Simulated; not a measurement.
cis-Cu(acnac)2 (C10H16CuN2O2). The state is a doublet with charge 0. Geometry PBE-D4/def2-SVP, basis def2-TZVP.

```xyz
31

Cu   -0.0009   -0.0076   -0.0071
O     1.3635   -1.2212   -0.7521
C     2.3156   -1.8020   -0.1250
C     3.2045   -2.6783   -0.9856
C     2.5828   -1.6892    1.2554
C     1.8177   -0.9047    2.1528
C     2.2218   -0.8761    3.6141
N     0.7638   -0.1901    1.7794
H     4.0200   -3.1571   -0.4127
H     2.5877   -3.4625   -1.4704
H     3.6392   -2.0686   -1.8039
H     3.4369   -2.2457    1.6624
H     3.1006   -1.5151    3.8166
H     1.3843   -1.2239    4.2545
H     2.4670    0.1604    3.9273
H     0.3290    0.3161    2.5601
O    -0.6774    0.0396   -1.8590
C    -1.6711    0.7082   -2.3088
C    -1.9402    0.5316   -3.7903
C    -2.4998    1.5627   -1.5520
C    -2.3432    1.7996   -0.1644
C    -3.3148    2.7392    0.5232
N    -1.3900    1.2372    0.5677
H    -2.7916    1.1398   -4.1480
H    -1.0295    0.8005   -4.3634
H    -2.1409   -0.5388   -4.0017
H    -3.3196    2.0774   -2.0696
H    -4.0404    3.1802   -0.1845
H    -2.7678    3.5667    1.0216
H    -3.8826    2.1992    1.3098
H    -1.4247    1.5224    1.5538
```

```
run  HOMO (eV)  LUMO (eV)
  A      -4.21      -3.20
  B      -5.55      -2.03
  C      -5.75      -1.55
  D      -8.00       2.45
  E      -7.87       0.62
  F      -4.66      -2.95
```

B3LYP takes the VWN-RPA correlation. Single mean-field runs in def2-TZVP are fitted with def2-universal-jkfit. No other spin state of charge 0 was run.

HOMO and LUMO are taken over both spins.

**Question.** The runs used B3LYP, HF, PBE, PBE0, r2SCAN, ωB97X-V. Estimate which is which.

**Answer.** A PBE (0 % exact exchange); B B3LYP (20 % exact exchange); C PBE0 (25 % exact exchange); D HF (100 % exact exchange); E ωB97X-V (range-separated); F r2SCAN (0 % exact exchange). Exact exchange lowers occupied and raises empty levels; among semilocal functionals meta-GGAs tend to open the gap a little, and such runs are hard to tell apart. The gap grows from 1.01 eV (PBE) to 10.45 eV (HF).

Run times: 6 timed runs behind this (inputs of 31 atoms) took 4.2 to 10 s of wall time each (median 7.5 s), on one NVIDIA H100 GPU, with 2 threads of AMD EPYC 7R13. For example: PBE-D4/def2-TZVP single point, 8 s; wB97X-V/def2-TZVP single point, 9.5 s. Launch command: `dft run in.yaml --threads 2 --pin off --events-out ev --progress --plain --max-ram 32768MiB --backend cuda --devices 0, --max-vram 18GiB`. Each time covers all that its run computed. The hosts and some GPUs were shared, and the program was a development build.
